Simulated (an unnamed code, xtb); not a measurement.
One start, two levels: GeF3(OH), start shape: square pyramidal with the centre at the apex.

```xyz
6

Ge    -0.2345     0.4303     0.4871
F     -0.5568     1.1346    -1.1448
F     -2.0250     0.2122     0.3895
F     -0.3840    -1.2742     1.0662
O      1.1512    -0.3916    -0.5166
H      2.0494    -0.1112    -0.2813
```
Charge 0, spin multiplicity 1.

With GFN2-xTB in xtb the first stationary point (first-order saddle, 109i cm⁻¹; Cs, tetrahedral, probably held by the symmetry of the start) lies 2.84 eV below the start; after following the imaginary mode down by a further 0.007 eV, the intended bonds are there, in a shape that is tetrahedral; point group Cs.

Task: What does B3LYP (VWN5)-D3(BJ)/def2-TZVP, restricted (unnamed code) give from the same start?

Result: The same connectivity: the first stationary point (first-order saddle, 76i cm⁻¹; Cs, tetrahedral, probably held by the symmetry of the start) lies 5.04 eV below the start; after following the imaginary mode down by a further 0.004 eV, the intended bonds are there, in a shape that is tetrahedral; point group Cs.
Distances (Å): Ge1–F2 1.705, Ge1–F3 1.714, Ge1–F4 1.714, Ge1–O5 1.739, O5–H6 0.965; angles (°): F2–Ge1–F3 108.5, F2–Ge1–F4 108.5, F2–Ge1–O5 107.9, F3–Ge1–F4 106.3, F3–Ge1–O5 112.7, F4–Ge1–O5 112.7, Ge1–O5–H6 114.0.  Bonds are judged by distance (1.2 times the sum of covalent radii, 1.32 for bridging hydrogen, 1.5 where pieces are held stiffly; atoms across a flat four-ring of two O, N, S or halogen bridges, and doubly bridged s-block atoms, are not joined).
